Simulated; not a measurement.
Correlation energies from several functionals, in hartree. Species: P4+ [Ne] 3s1; Tl3+ [Xe] 4f14 5d10; Ag40+ [He] 2s2 2p3; Ra [Rn] 7s2. All-electron calculation, non-relativistic Kohn-Sham, exchange-only LDA, spin-polarised, spherical densities, point nucleus. Program: a radial shooting solver on a logarithmic mesh with Libxc functionals. Every spin shell is full or empty, so the densities are truly spherical. Functionals are evaluated on that one density, not self-consistently.

functional	P4+	Tl3+	Ag40+	Ra
PW92	-0.93557	-8.3050	-0.82842	-9.1798
VWN5	-0.94037	-8.3390	-0.83099	-9.2158
Wigner	-0.55024	-4.2505	-0.29993	-4.7322
Chachiyo	-0.92011	-8.2162	-0.80583	-9.0825
PBE	-0.40635	-4.8907	-0.22746	-5.4232
LYP	-0.46499	-4.3060	-0.28767	-4.7547
PW91	-0.45444	-5.2472	-0.29800	-5.8158
AM05	-0.84467	-7.8328	-0.74328	-8.6592
OP (B88)	-0.45177	-4.2384	-0.29384	-4.6590
TPSS	-0.40784	-4.8882	-0.23344	-5.4216
revTPSS	-0.41699	-4.9259	-0.23761	-5.4697
SCAN	-0.40524	-4.9035	-0.23823	-5.4675

Cost: 4 timed runs behind this took 0.12 to 0.42 s of wall time each, on one thread (processor not recorded).
